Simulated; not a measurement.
Results of a calculation; reference values are marked as such.
Rg, 111 electrons, occupied as [Rn] 5f14 6d10 7s1 (a chosen configuration; the ground configuration is not known). Level of theory: scalar-relativistic Kohn-Sham, PBEsol, spin-polarised, spherical densities, finite nucleus; open shells are filled with parallel spins first (spin-orbit coupling, left out, can overturn this in heavy ions); Fermi nuclear charge, rms radius 6.05 fm (estimated from 0.836 A^(1/3) + 0.57 fm) (a radial shooting solver on a logarithmic mesh with Libxc functionals).

Radial electron density D(r) = 4 pi r^2 rho(r):

| r (bohr) | D(r) (e/bohr) | spin D(r) |
|---|---|---|
| 0.001843 | 110.1 | 0.00359 |
| 0.002518 | 136.3 | 0.00406 |
| 0.00344 | 159.4 | 0.00408 |
| 0.0047 | 173.1 | 0.00335 |
| 0.006421 | 172.2 | 0.00183 |
| 0.008772 | 158.3 | 0.000188 |
| 0.01198 | 146.2 | 0.0000530 |
| 0.01637 | 158.9 | 0.00291 |
| 0.02237 | 200.8 | 0.00685 |
| 0.03056 | 231.8 | 0.00535 |
| 0.04174 | 209.9 | -0.00213 |
| 0.05703 | 183.4 | 0.0000751 |
| 0.07791 | 217.9 | 0.0106 |
| 0.1064 | 218.2 | 0.00142 |
| 0.1454 | 159.5 | 0.00967 |
| 0.1986 | 175.6 | 0.0132 |
| 0.2714 | 145.1 | 0.000487 |
| 0.3708 | 75.62 | 0.0470 |
| 0.5065 | 74.23 | -0.0222 |
| 0.692 | 52.68 | 0.0987 |
| 0.9453 | 28.56 | 0.0223 |
| 1.291 | 16.69 | -0.0153 |
| 1.764 | 8.415 | 0.410 |
| 2.41 | 3.485 | 0.529 |
| 3.293 | 1.049 | 0.257 |
| 4.499 | 0.1882 | 0.0546 |
| 6.146 | 0.01727 | 0.00493 |
| 8.396 | 0.0006335 | 0.000141 |

D(r) has 5 maxima, at r = 0.00538, 0.0315, 0.0914, 0.215, 0.498 bohr, and minima at 0.0125, 0.0561, 0.156, 0.411 bohr, inside which lie 1.78, 10.53, 30.22, 62.73 electrons.

Cost: the run behind this took 0.38 s of wall time on one thread (processor not recorded).
